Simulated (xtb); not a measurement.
The xtb input:
```
$ xtb mol.xyz --gfn 1 --etemp 10000 --json

# file mol.xyz
23

C     -2.32306507     1.07032538     0.64251596
C     -1.87487723    -0.27296795     0.07669076
C     -2.81350309    -0.78506212    -1.00575308
O     -0.57422581    -0.13343070    -0.52158094
C      0.48931414    -0.22974627     0.27670932
O      0.43289500    -0.45388328     1.45763924
C      1.76985051     0.01407387    -0.50313694
C      2.87628061    -0.90593006     0.00222098
C      2.14539462     1.48688387    -0.31345545
H     -3.31061176     0.97419666     1.08448448
H     -1.62655243     1.40050323     1.40949361
H     -2.35760894     1.81534470    -0.14937216
H     -1.79014912    -1.00256083     0.89268149
H     -3.80626094    -0.93500579    -0.59153717
H     -2.87058422    -0.06382614    -1.81697333
H     -2.45012757    -1.72851051    -1.40457970
H      1.56453539    -0.17302662    -1.56062558
H      2.63195870    -1.94634598    -0.19889738
H      2.99242536    -0.78273467     1.07611169
H      3.81783932    -0.66743740    -0.48622495
H      1.35374000     2.13485750    -0.68313021
H      3.06050425     1.71109865    -0.85653732
H      2.30517143     1.69649887     0.74189102
```

Question: Give the partial charges in atom order at the level GFN1-xTB (xtb).

Answer: C1 -0.10, C2 0.23, C3 -0.10, O4 -0.43, C5 0.55, O6 -0.54, C7 -0.03, C8 -0.08, C9 -0.08, H10 0.03, H11 0.06, H12 0.04, H13 0.05, H14 0.03, H15 0.04, H16 0.05, H17 0.04, H18 0.04, H19 0.05, H20 0.03, H21 0.04, H22 0.03, H23 0.04

Question: Give the total energy (a free energy at this electronic temperature) at the level GFN1-xTB.

Answer: -31.807360 Ha

Question: Predict the HOMO-LUMO gap from GFN1-xTB.

Answer: 5.54 eV

Question: Give the dipole moment at the level GFN1-xTB.

Answer: 2.59 D
